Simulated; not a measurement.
`BOC#N` + `[SiH3][SiH2]N[SiH2]Cl` → `BN([SiH2][SiH3])[SiH2]Cl` + `N#CO`  (ligand exchange at a B–O bond)

Gas-phase electronic energies from the program, PBE0-D4/def2-TZVP geometries. CCSD(T)/CBS is the MP2 limit (def2-TZVPP, def2-QZVPP) plus CCSD(T) − MP2 in def2-TZVPP, frozen cores. This one scheme is used for every species. DFT in def2-TZVPP. B3LYP here is the variant with VWN-RPA as its local correlation; programs differ in this. One conformer a species, not always the lowest.

**Question.** Is it downhill or uphill in electronic energy at CCSD(T)/CBS, and by how much? (Best estimate.)

**Answer.** Computed: Nearly level: ΔE = +0.7 kcal/mol.

**Question.** What do these levels give: PBE0-D4, PBE, r2SCAN, PBE0, B3LYP, MP2/def2-TZVPP, SCS-MP2/def2-TZVPP, CCSD/def2-TZVPP, CCSD(T)/def2-TZVPP, HF/CBS(def2), MP2/CBS(def2), CCSD/CBS(def2)? (Estimate.)

**Answer.** Computed: PBE0-D4 -0.3, PBE 0.5, r2SCAN 0.9, PBE0 0.7, B3LYP 2.6, MP2/def2-TZVPP -0.1, SCS-MP2/def2-TZVPP 0.9, CCSD/def2-TZVPP 1.0, CCSD(T)/def2-TZVPP 0.3, HF/CBS(def2) 4.9, MP2/CBS(def2) 0.3, CCSD/CBS(def2) 1.4 kcal/mol.

Largest T1 diagnostic among the species: 0.016.

In def2-TZVPP, CCSD(T) changes the Hartree–Fock value by −4.4 kcal/mol (the triples alone add −0.7 kcal/mol) and MP2 changes it by −4.8 kcal/mol. The D4 term adds −1.8 kcal/mol with B3LYP and −1.0 kcal/mol with PBE0; it sums over pairs of atoms, weighted by their polarisabilities, and B3LYP, whose exchange is more repulsive, gets the larger term.

Wall times of runs on species here (4 to 15 atoms): PBE0-D4/def2-TZVPP single point (4 runs), 1.6 to 8 s each on 2 to 4 threads, plus one NVIDIA H100 GPU for one of the runs; PBE0-D4/def2-TZVP vibrational analysis (3 runs), 22 s to 6.3 min each on 2 to 4 threads. They ran on AMD EPYC 7R13 or Arm Neoverse V1 (where recorded). Some hosts and some GPUs were shared, so the times are rough. The program was a development build.
